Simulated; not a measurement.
Question: Valence configurations of neutral californium (all share [Rn]). Method: Dirac Kohn-Sham, BLYP, spin-unpolarised, spherical densities, point nucleus; open shells are shared between the two j in proportion to 2j + 1; computed with a radial shooting solver on a logarithmic mesh with Libxc functionals. Order these by energy: 5f10 7s2; 5f9.5 6d0.5 7s2; 5f10 6d1 7s1; 5f9 6d1 7s2; 5f9 7s2 7p1; 5f10 7s1.5 7p0.5; 5f10 7s1 7p1; 5f9.5 7s2 7p0.5.

Answer: From the lowest, in eV above it: 5f10 7s2 0.000; 5f10 7s1.5 7p0.5 1.570; 5f9.5 6d0.5 7s2 1.885; 5f9.5 7s2 7p0.5 2.097; 5f10 6d1 7s1 3.209; 5f10 7s1 7p1 3.241; 5f9 6d1 7s2 4.552; 5f9 7s2 7p1 5.630. NIST lists [Rn] 5f10 7s2 as the ground configuration; this level of theory agrees among the configurations tried. The energies are those of spherical spin-averaged densities, not of single terms. No valid solution was reached for [Rn] 5f11 7s1; [Rn] 5f12.

Run times: 10 timed runs behind this (2 unconverged or failed) lasted 0.25 to 2.5 s of wall time each (median 0.27 s), on one thread (processor not recorded).
